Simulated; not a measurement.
Values are calculated unless marked as measured or tabulated.
All-electron atom: Hs2+ in [Rn] 5f14 6d5 7s1. Code: a radial shooting solver on a logarithmic mesh with Libxc functionals. Model: scalar-relativistic Kohn-Sham, PBE, spin-polarised, spherical densities, finite nucleus; open shells are filled with parallel spins first (spin-orbit coupling, left out, can overturn this in heavy ions); Fermi nuclear charge, rms radius 5.97 fm (estimated from 0.836 A^(1/3) + 0.57 fm).

Normalised radial functions P(r) = r R(r), r in bohr:

```
   r/bohr * 7s up, o 6d down (the largest magnitude, 0.813, reaches the edge; | marks zero, & curves that meet)
0.0008573                             o *
 0.001171                             o *
   0.0016                             o *
 0.002168                             o *
 0.002962                             o *
 0.004047                             o *
 0.005485                             o *
 0.007493                             o*
  0.01024                             &
  0.01387                            *|o
  0.01895                           * |o
  0.02589                          *  | o
  0.03509                          *  |   o
  0.04794                             *    o
  0.06549                             |  *  o
  0.08876                             |   *o
   0.1213                             *o
   0.1657                       o*    |
   0.2245                    o   *    |
   0.3067                           o |   *
    0.419                             |       * o
   0.5679                            *|           o
   0.7759                *           o|
     1.06           o          *      |
    1.437  o                          |          *
    1.962     o                       |                       *
    2.681             o               |                      *
    3.634                      o      |           *
    4.964                           o |   *
    6.782                             o*
```

7s up: eigenvalue -25.000 eV, 6 radial nodes at r = 0.0111, 0.0479, 0.124, 0.269, 0.550, 1.21 bohr, <r> = 2.46 bohr, 90 % of the charge inside 3.51 bohr. 6d down (empty): eigenvalue -20.538 eV, 3 radial nodes at r = 0.124, 0.319, 0.765 bohr, <r> = 1.88 bohr, 90 % of the charge inside 2.83 bohr.

Time and hardware: the run behind this took 0.36 s of wall time on one thread (processor not recorded).
